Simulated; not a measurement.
Results of a calculation; reference values are marked as such.
The neodymium ion Nd+, 59 electrons, occupied as [Xe] 4f4 6s1 (the NIST ground configuration). Code: a radial shooting solver on a logarithmic mesh with Libxc functionals. Model: Dirac Kohn-Sham, exchange-only B88, spin-unpolarised, spherical densities, finite nucleus; open shells fill j = l - 1/2 first; Fermi nuclear charge, rms radius 4.9123 fm.

Normalised radial functions P(r) = r R(r) (large component), r in bohr:

```
   r/bohr * 4d5/2, o 5s1/2, + 4f5/2 (the largest magnitude, 1.32, reaches the edge; | marks zero, & curves that meet)
  0.00285                             & o
 0.003317                             & o
 0.003893                             & o
 0.004532                             & o
 0.005276                             & o
 0.006142                             &  o
  0.00715                             &  o
 0.008324                             &  o
 0.009769                             &  o
  0.01137                             &  o
  0.01324                             &  o
  0.01541                             &  o
  0.01794                             & o
  0.02089                             & o
  0.02432                             +&
  0.02854                             &*
  0.03322                            o+*
  0.03867                           o + *
  0.04502                          o  +  *
  0.05241                         o   +   *
  0.06102                        o    +    *
  0.07161                        o    +      *
  0.08336                         o   |+       *
  0.09705                          o  |+         *
    0.113                             o+           *
   0.1315                             | &            *
   0.1531                             |  + o         *
   0.1797                             |   +  o       *
   0.2092                             |     +o    *
   0.2435                             |    o  &
   0.2835                             | &       +
     0.33                       *  o  |            +
   0.3842                *     o      |              +
   0.4509         *         o         |                +
   0.5249    *              o         |                  +
   0.6111  *                   o      |                  +
   0.7114   *                        o|                  +
   0.8281      *                      |      o           +
   0.9641           *                 |             o  +
    1.122                *            |               + o
    1.317                     *       |            +      o
    1.533                        *    |          +       o
    1.785                           * |        +     o
    2.078                            *|      +   o
    2.419                             *     +o
    2.816                             *   &
    3.305                             * o+
    3.848                             *o+
    4.479                             &+
    5.214                             &+
     6.07                             &+
    7.067                             &
    8.293                             &
    9.655                             &
    11.24                             &
    13.08                             &
```

4d5/2: eigenvalue -119.42 eV, 1 radial node at r = 0.294 bohr, <r> = 0.712 bohr, 90 % of the charge inside 1.07 bohr. 5s1/2: eigenvalue -45.224 eV, 4 radial nodes at r = 0.0290, 0.115, 0.302, 0.719 bohr, <r> = 1.47 bohr, 90 % of the charge inside 2.13 bohr. 4f5/2: eigenvalue -6.652 eV, 0 radial nodes, <r> = 1.11 bohr, 90 % of the charge inside 1.99 bohr.

Cost: the calculation behind this needed 0.17 s on one thread (processor not recorded).
